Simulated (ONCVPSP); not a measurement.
# thulium: ONCV pseudisation with LDA (Perdew-Wang 92), fully relativistic reference atom.

```
Element                 : thulium
Generator               : ONCVPSP 4.0.1
Type                    : optimised norm-conserving Vanderbilt (ONCV)
Functional              : LDA (Perdew-Wang 92)
Relativity              : fully relativistic
Frozen core             : [Kr] 4d10
Valence charge          : 23
Reference configuration : 4f13 5s2 5p6 6s2
Partial waves           : 5s+6s: rc 1.75 bohr, ncon 4, nbas 8, qcut 8.1 1/bohr, 2 projectors; 5p: rc 1.35 bohr, ncon 4, nbas 8, qcut 6 1/bohr, 2 projectors, debl 1.2 Ha; d scattering state at 0.18 Ha: rc 1.50 bohr, ncon 5, nbas 8, qcut 7 1/bohr, 2 projectors, debl 3.6 Ha; 4f: rc 1.05 bohr, ncon 4, nbas 8, qcut 17.7 1/bohr, 1 projector
Local potential         : polynomial inside 0.95 bohr (lpopt 3, dvloc0 6 Ha)
Core correction         : none
```

Open shells are filled in proportion to 2j + 1.

In the d channel the program set the typed energies aside and used 0.050, 3.650 Ha (j = l + 1/2; the other j can differ).

Does the generator finish with these settings?

Yes, a potential is produced and its reference levels are reproduced.

Estimate the cutoffs (Ha) at which the residual kinetic energy of the hardest occupied pseudo-wave falls to 1 and 0.1 mHa per electron.

128 Ha and 166 Ha.

Does the potential have ghost states?

No bound ghost flagged; GHOST(+) flagged for s at 122.5 eV.

Which valence shell sets the plane-wave cutoff?

4f: 128 Ha for 1 mHa per electron, against 59 Ha for 5p.

Tests left out (the all-electron energies of this program are off by 10 to 40 meV for near-neutral 4f atoms).

The ONCVPSP run behind this needed 9.5 s on one thread (processor not recorded).
